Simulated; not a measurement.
**Redistribution: C3H6Cl2 + CBr3Cl → C2H3Cl3 + C2H3Br3**

Gas-phase species: C3H6Cl2 (2,2-dichloropropane) `CC(C)(Cl)Cl`, singlet; CBr3Cl `ClC(Br)(Br)Br`, singlet; C2H3Cl3 (1,1,1-trichloroethane) `CC(Cl)(Cl)Cl`, singlet; C2H3Br3 (1,1,1-tribromoethane) `CC(Br)(Br)Br`, singlet. The partners trade CH3 for Cl; both sit on C, so the bond types are kept.

Shapes, held fixed at every level: PBE0-D4/def2-TZVP. Programs: an electronic-structure code. The zero-point and thermal change to 298 K, harmonic and unscaled (PBE0-D4/def2-TZVP), is +0.4 kJ/mol.

(1) Estimate ΔH(298 K) of this reaction.

Answers

(1) The highest level, CCSD(T)/def2-TZVPP, gives ΔH(298 K) = -22.1 kJ/mol; the levels span -22.6 to -19.1. The column of differences is taken from that level and isn't an error. No measured value is set beside it here. Relativity is left out for Br. Outer-core shells of Br are correlated, in sets that cover them unevenly.

```
              level                    kind  ΔH(298 K) (kJ/mol)  less CCSD(T)/def2-TZVPP
   SPW92/def2-TZVPP                     LDA               -19.1                     +3.0
BHLYP-D4/def2-TZVPP           global hybrid               -20.2                     +1.9
 wB97M-V/def2-TZVPP  range-separated hybrid               -19.9                     +2.2
 wB97X-V/def2-TZVPP  range-separated hybrid               -20.2                     +1.9
     MP2/def2-TZVPP     perturbation theory               -22.3                     -0.2
   CCSD(T)/def2-SVP   coupled cluster or CI               -22.6                     -0.5
    CCSD/def2-TZVPP   coupled cluster or CI               -22.4                     -0.3
 CCSD(T)/def2-TZVPP   coupled cluster or CI               -22.1                      0.0
```

Time and hardware: 28 timed runs behind this (inputs of 5 to 11 atoms) took 1.4 s to 3.1 min of wall time each (median 11 s), on 2 to 4 threads of various AMD EPYC, Arm Neoverse and Intel Xeon processors, plus one NVIDIA H100 GPU for 6 of the runs. The hosts and some GPUs were shared with other jobs. The program was a development build.
